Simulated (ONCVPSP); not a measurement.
**Debugging a pseudopotential input (Lu, ONCVPSP 4.0.1)**

Command:

```bash
oncvpspr.x < Lu.dat > Lu.out
```

Input:

```
# ATOM AND REFERENCE CONFIGURATION
# atsym  z   nc   nv     iexc    psfile
  Lu 71.00   10    5  -116133      upf
#
#   n    l    f
    1    0    2.00
    2    0    2.00
    2    1    6.00
    3    0    2.00
    3    1    6.00
    3    2   10.00
    4    0    2.00
    4    1    6.00
    4    2   10.00
    4    3   14.00
    5    0    2.00
    5    1    6.00
    5    2    1.00
    6    0    1.50
    6    1    0.50
#
# PSEUDOPOTENTIAL AND OPTIMIZATION
# lmax
    3
#
#   l,   rc,      ep,       ncon, nbas, qcut
    0    2.15    0.00    4    7    5.80
    1    2.70    0.00    3    7    4.40
    2    2.75    0.00    4    9    5.90
    3    0.85    0.00    4    9   17.30
#
# LOCAL POTENTIAL
# lloc, lpopt,  rc(5),   dvloc0
    4    5    0.55    1.00
#
# VANDERBILT-KLEINMAN-BYLANDER PROJECTORs
# l, nproj, debl
    0    2    3.70
    1    2    1.00
    2    2    1.10
    3    2    4.00
#
# MODEL CORE CHARGE
# icmod, fcfact, rcfact
    2    0.60    1.15
#
# LOG DERIVATIVE ANALYSIS
# epsh1, epsh2, depsh
   -4.00    5.00    0.02
#
# OUTPUT GRID
# rlmax, drl
    6.00    0.01
#
# TEST CONFIGURATIONS
# ncnf
    4
# nvcnf
#   n    l    f
    6
    4    3   14.00
    5    0    2.00
    5    1    6.00
    5    2    1.00
    6    0    2.00
    6    1    0.00
#
    6
    4    3   14.00
    5    0    2.00
    5    1    6.00
    5    2    1.00
    6    0    1.00
    6    1    0.00
#
    6
    4    3   14.00
    5    0    2.00
    5    1    6.00
    5    2    1.00
    6    0    0.00
    6    1    0.00
#
    6
    4    3   14.00
    5    0    2.00
    5    1    6.00
    5    2    2.00
    6    0    1.00
    6    1    0.00
#
```

This is an input that runs to its end, with one change: 1 shell moved into the core by nc and nv alone. The unchanged file is no sound one. Note: ghosts flagged at negative energy: s at -928.1 eV, p3/2 at -661.9 eV, d5/2 at -3297.2 eV, p1/2 at -523.3 eV, d3/2 at -313.6 eV; GHOST(+) flagged for s at 51.6 eV. A true bound ghost makes a file unfit for plane-wave use.

How does the run end?

The program refuses the input: "test_data: negative ion, test configuration 1".

```
ONCVPSP  (Optimized Norm-Conservinng Vanderbilt PSeudopotential)
relativistic version 4.0.1

test_data: negative ion, test configuration   1
test_data: negative ion, test configuration   2
test_data: negative ion, test configuration   3
test_data: negative ion, test configuration   4
ERROR: test_data found   4 ERROR; stopping
```
